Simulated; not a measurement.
Neutral nickel, configuration [Ar] 3d6 4s2 4f2 (not the ground configuration). All-electron calculation, scalar-relativistic Kohn-Sham, BLYP, spin-unpolarised, spherical densities, point nucleus. Program: a radial shooting solver on a logarithmic mesh with Libxc functionals.

Normalised radial functions P(r) = r R(r), r in bohr:

```
   r/bohr * 2p, o 5s (the largest magnitude, 2.07, reaches the edge; | marks zero, & curves that meet)
 0.003372                             &
 0.004606                             &
 0.006293                             &
 0.008597                             o*
  0.01184                             |&
  0.01617                             |o*
   0.0221                             |o *
  0.03019                             |o   *
  0.04157                             |o      *
  0.05679                             o            *
  0.07758                             o                 *
   0.1068                            o|                       *
    0.146                            o|                          *
   0.1994                            o|                         *
   0.2724                             o                    *
   0.3752                             |o           *
   0.5125                             | o  *
   0.7002                             |&
   0.9566                            o*
    1.317                          o  *
      1.8                          o  *
    2.459                            o*
    3.359                             *   o
    4.626                             *     o
    6.319                             *     o
    8.633                             *  o
    11.89                             *o
    16.24                             &
    22.19                             &
    30.31                             &
```

2p: eigenvalue -877.38 eV, 0 radial nodes, <r> = 0.215 bohr, 90 % of the charge inside 0.352 bohr. 5s (empty): eigenvalue -4.123 eV, 4 radial nodes at r = 0.0699, 0.290, 0.868, 2.56 bohr, <r> = 5.66 bohr, 90 % of the charge inside 8.29 bohr.

Time and hardware: the run behind this took 0.21 s of wall time on one thread (processor not recorded).
